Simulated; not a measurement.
Basis sets compared for Cu(C2H4)Br (C₂H₄BrCu). Total charge 0; singlet. Geometry PBE0-D4/def2-SVP. The program on 4 threads of Arm Neoverse V1 on a shared host; times are rough, and most runs start from earlier orbitals.

```xyz
8

Cu   -0.842   -0.298   -0.836
C     0.919    0.369   -0.011
C     0.066   -0.020    0.987
H     1.685   -0.309   -0.401
H     0.993    1.417   -0.319
H    -0.569    0.704    1.508
H     0.123   -1.022    1.427
Br   -2.374   -0.840   -2.355
```

Binding counts from free atoms (Cu doublet, C triplet, H doublet, Br doublet) in the same basis, without a counterpoise term.

| level | functions | energy (Eh) | HOMO (eV) | LUMO (eV) | binding per atom (eV) | wall time |
| --- | --- | --- | --- | --- | --- | --- |
| PBE-D4/def2-SVP | 111 | -4292.0056 | -5.44 | -2.73 | 3.83 | 1.4 s |
| PBE-D4/def2-TZVP | 179 | -4292.6578 | -5.77 | -2.95 | 3.75 | 2.3 s |
| r2SCAN-D4/def2-TZVP | 179 | -4293.3185 | -6.00 | -2.82 | 3.72 | 4.4 s |
| PBE0-D4/def2-SVP | 111 | -4292.1089 | -6.67 | -1.90 | 3.74 | 1.9 s |
| PBE0-D4/def2-TZVP (with forces) | 179 | -4292.7493 | -6.96 | -2.08 | 3.67 | 4.6 s |

Question: Estimate the rows for PBE-D4/def2-TZVPD, r2SCAN-D4/def2-TZVPD, PBE0-D4/def2-TZVPD.

Answer: 
```tsv
level	functions	energy (Eh)	HOMO (eV)	LUMO (eV)	binding per atom (eV)	wall time
PBE-D4/def2-TZVPD	215	-4292.6606	-5.85	-3.00	3.76	3.2 s
r2SCAN-D4/def2-TZVPD	215	-4293.3205	-6.05	-2.86	3.72	6.5 s
PBE0-D4/def2-TZVPD	215	-4292.7514	-7.02	-2.13	3.67	4.4 s
```
